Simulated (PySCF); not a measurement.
**Vertical ionisation of several complexes**

Computed with PySCF 2.14.0, PBE0, def2-SVP on the ligands and scalar-relativistic core potentials on the metal (def2; Stuttgart 1997 for actinides; CRENBL for Ra), no spin-orbit coupling, vacuum. One electron is taken off at the relaxed geometry; the lower of the one or two spin states computed is given. Charges are Mulliken's.

| compound | state | point group | M–first ligand (Å) | ionisation energy (eV) | −ε(HOMO) (eV) | state after | change of charge on M (e) | spin on M after (e) |
| --- | --- | --- | --- | --- | --- | --- | --- | --- |
| [Y(CH3)2]+ | singlet | C2 | 2.234 | 13.93 | 11.74 | doublet | 0.30 | 0.28 |
| [PbCl3(H2O)]+ | singlet | Cs | 2.376 | 16.24 | 14.21 | doublet | 0.09 | -0.08 |
| [CeH3(H2O)]+ | singlet | Cs | 1.919 | 14.54 | 12.53 | doublet | 0.26 | 0.01 |
| [Y(NH2)2]+ | singlet | nearly C2v | 2.051 | 13.77 | 11.65 | doublet | 0.36 | -0.10 |
| [Bi(OCH3)2]+ | singlet | C2 | 2.014 | 14.71 | 12.90 | doublet | 0.25 | -0.31 |

Question: What follows for compound [Pb(SH)3]+, state singlet, point group C3h, M–first ligand (Å) 2.444?

Answer: ionisation energy (eV): 14.56, −ε(HOMO) (eV): 12.70, state after: doublet, change of charge on M (e): 0.08, spin on M after (e): -0.12.

One start shape was tried for each compound. Distances are means of the shortest metal–ligand contacts. Open shells may have lower solutions than those found. Unstable modes were found for [Bi(OCH3)2]+. Where the spin on M lies well between 0 and 1 the hole is shared, which such functionals overdo.

Cost: 18 timed runs behind this (inputs of 7 to 11 atoms) needed 1.9 s to 2.1 min of wall time each (median 12 s), on 2 threads of various Arm Neoverse and Intel Xeon processors. The hosts were shared with other jobs, which can slow a run.
